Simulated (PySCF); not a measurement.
**Finite-field polarisability of I⁺ (iodine, charge +1)**

[Kr] 4d10 5s2 5p4, high-spin 3P determinant. Computed with PySCF 2.14 in aug-cc-pVTZ-PP with one added diffuse shell each of d, f type with ECP28MDF (6s5p5d3f, 67 functions), with a scalar-relativistic core potential. Frozen: 4s2 4p6 4d10. Energy changes in a uniform field (μhartree):

```csv
axis,F (au),HF,MP2,CCSD,CCSD(T)
x,0.0032,-101.370,-101.790,-101.611,-101.728
x,0.0064,-405.561,-407.247,-406.530,-407.000
y,0.0031,-100.152,-101.245,-100.966,-101.230
y,0.0062,-400.749,-405.128,-404.013,-405.071
```

By symmetry the remaining axis equals x.

Q: Derive α along x at CCSD(T) from the two fields.

A: With ΔE = −αF²/2 − γF⁴/24, α = −(16 ΔE(F) − ΔE(2F))/(6F²) = 19.87 bohr³.

Q: And the mean polarisability at each level?

A: The components xx, yy, zz at CCSD(T) are 19.87, 21.06, 19.87, the third axis being equal by symmetry to one of the two computed. Means: HF 20.15, MP2 20.28, CCSD 20.23, CCSD(T) 20.27 bohr³.
